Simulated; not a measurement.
**Match the barriers**

Saddle point of CH4AlClO, singlet (CH₄AlClO ([CH3][Al]([OH])[Cl]) → AlClO + CH₄; bonds formed: C2–H4; bonds broken: Al1–C2, O3–H4), PBE0-D4/def2-TZVP structure:

| atom | x (Å) | y (Å) | z (Å) |
| --- | --- | --- | --- |
| Al1 | -0.8228 | 0.9694 | -0.1850 |
| C2 | 0.5729 | -0.6465 | 0.1540 |
| O3 | -1.3611 | 0.2518 | -1.5350 |
| H4 | -0.2667 | -0.5104 | -0.8101 |
| Cl5 | -0.6967 | 2.4152 | 1.2936 |
| H6 | 0.2179 | -0.8744 | 1.1634 |
| H7 | 1.4612 | -0.0096 | 0.2005 |
| H8 | 0.8951 | -1.5956 | -0.2813 |

Basis: def2-TZVPP, with def2-QZVPP for the basis limit; cores frozen in the correlated methods. Extrapolation: Hartree–Fock as exp(−7.88 √X), correlation as X^−2.97. Four methods, as single points on the PBE0-D4 structures, gave these electronic barriers from the start structure: 60.76, 68.12, 70.52, 88.79 kcal/mol.

**Question.** The methods were, in alphabetical order, CCSD(T), HF, PBE-D4, PBE0-D4. Which gave which? (A judgement: the text doesn't fix the answer.)

**Answer.** The calculation gives: PBE-D4 60.76; PBE0-D4 68.12; CCSD(T) 70.52; HF 88.79 kcal/mol. For comparison, CCSD(T) at an estimated basis limit (MP2 extrapolated from triple and quadruple zeta, plus CCSD(T) − MP2 in triple zeta) gives 70.46 kcal/mol.

No T1 diagnostic of these runs exceeds 0.022.

Labels in which every atom is bracketed show which atoms are joined, not bond orders.

For scale, one of the runs: CCSD(T)/def2-TZVPP, 202 basis functions, launched by `dft run in.yaml --threads 4 --pin off --events-out ev --progress --plain --max-ram 9574MiB`. Time: 48 s of wall clock on 4 CPU threads of an Arm Neoverse V1; the host was shared. Peak host memory: 2.4 GiB.
